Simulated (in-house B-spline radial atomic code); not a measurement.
Og³⁺. Computed with a B-spline radial atomic code. Model: all-electron spherical atom, spin shells full or empty, radial basis limit, no spin-orbit coupling, Breit or QED, empty-state partial waves extrapolated as (l+1/2)^-4, RPA, G0W0 and static COHSEX of the highest shell as one setting changes (uncorrelated shells keep exact exchange).

Configuration taken from the isoelectronic series.

Without the two-electron picture change, core correlation of heavy ions comes too large.

Given: element Og; charge 3; filled core Rn; hamiltonian one-electron scalar X2C; mean-field start PBE0; highest l of empty states 9; nuclear rms radius 6.1352 fm; highest mean-field shell 7p up.

Shell: 5f 7 7, 6d 5 5, 7s 1 1, 7p 3 0 (electrons up and down).

```csv
natural log step of frequency grid,RPA correlation energy (hartree),G0W0 level (eV),G0W0 minus most complete (meV),RPA minus most complete (millihartree),linearised minus solved G0W0 (meV)
0.25,-11.348,-38.404,0,0,-7.9
0.4,?,?,?,?,?
0.6,-11.348,-38.404,0,0,-7.9
0.9,-11.348,-38.404,-0.1,0,-7.9
1.3,?,?,?,?,?
1.8,-11.391,-38.402,1.5,-43,-7.8
2.5,-11.231,-38.38,24.1,117.2,-6.8
3.5,-11.187,-38.449,-45.2,160.8,-6.4
```

Problem. What follows for natural log step of frequency grid = 0.4?

Solution. RPA correlation energy -11.348 hartree; G0W0 level -38.404 eV; G0W0 minus most complete 0 meV; RPA minus most complete 0 millihartree; linearised minus solved G0W0 -7.9 meV.

Problem. What follows for natural log step of frequency grid = 1.3?

Solution. RPA correlation energy -11.345 hartree; G0W0 level -38.404 eV; G0W0 minus most complete -0.1 meV; RPA minus most complete 2.4 millihartree; linearised minus solved G0W0 -7.8 meV.

Run times: 8 timed runs behind this took 5 to 25 s of wall time each (median 8.7 s), on one thread of AMD EPYC 7R43 (Zen 3). The hosts were shared with other jobs.
